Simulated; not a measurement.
Rn II, configuration [Hg] 6p5. Method: scalar-relativistic Kohn-Sham, PBEsol, spin-polarised, spherical densities, finite nucleus; open shells are filled with parallel spins first (spin-orbit coupling, left out, can overturn this in heavy ions); Fermi nuclear charge, rms radius 5.6915 fm; hard spherical wall at 3.5 bohr; computed with a radial shooting solver on a logarithmic mesh with Libxc functionals.

Normalised radial functions P(r) = r R(r), r in bohr:

```
   r/bohr * 5d up, o 5d down, + 6p up (the largest magnitude, 1.09, reaches the edge; | marks zero, & curves that meet)
0.0007745                             &
 0.001017                             &
 0.001345                             &
 0.001766                             &
 0.002336                             &
 0.003066                             &
 0.004057                             &
 0.005326                             &+
 0.007046                             &+
 0.009249                             &+
  0.01224                             & +
  0.01606                             |&+
  0.02125                             |& +
   0.0279                             | & +
  0.03691                             |  &+
  0.04845                             | +   &
   0.0641                             +       &
  0.08414                          +  |         &
   0.1113                        +    |        &
   0.1461                         +   |    &
   0.1934                         &   |+
   0.2538                 &           |     +
   0.3358               &             |     +
   0.4408                        &    +
   0.5832                    +        |           &
   0.7655                   +         |                       &
    1.013                            +|                          &
    1.329                             |           +        &
    1.759                             |          &         +
    2.309                             |   o*              +
    3.055                             |&      +
```

5d up: eigenvalue -47.625 eV, 2 radial nodes at r = 0.171, 0.480 bohr, <r> = 1.09 bohr, 90 % of the charge inside 1.61 bohr. 5d down: eigenvalue -47.456 eV, 2 radial nodes at r = 0.171, 0.480 bohr, <r> = 1.08 bohr, 90 % of the charge inside 1.61 bohr. 6p up: eigenvalue -7.274 eV, 4 radial nodes at r = 0.0651, 0.186, 0.436, 1.04 bohr, <r> = 1.97 bohr, 90 % of the charge inside 2.67 bohr.

Time and hardware: the calculation behind this took 0.21 s of wall time on one thread (processor not recorded).
